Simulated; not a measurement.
The numbers below are computed, except where a source is named.
Species: U2+. Configuration: [Rn] 5f3.75 6d0.25 (fractional occupations, a model configuration). Code: a radial shooting solver on a logarithmic mesh with Libxc functionals. Model: scalar-relativistic Kohn-Sham, PBE, spin-unpolarised, spherical densities, finite nucleus; Fermi nuclear charge, rms radius 5.8571 fm.

Normalised radial functions P(r) = r R(r), r in bohr:

```
   r/bohr * 6s (the largest magnitude, 0.8, reaches the edge; | marks zero)
 0.001229                             |  *
 0.001986                             |  *
 0.003235                             |   *
 0.005228                             |   *
 0.008516                             |   *
  0.01376                             |*
  0.02242                         *   |
  0.03652                      *      |
  0.05903                            *|
  0.09616                             |        *
   0.1554                             | *
   0.2531                *            |
   0.4091                             |       *
   0.6665                             |           *
    1.077  *                          |
    1.755  *                          |
    2.836                       *     |
    4.619                             *
    7.465                             *
    12.16                             *
```

6s: eigenvalue -58.700 eV, 5 radial nodes at r = 0.0154, 0.0633, 0.163, 0.358, 0.780 bohr, <r> = 1.48 bohr, 90 % of the charge inside 2.11 bohr.

Time and hardware: the run behind this took 0.19 s on one thread (processor not recorded).
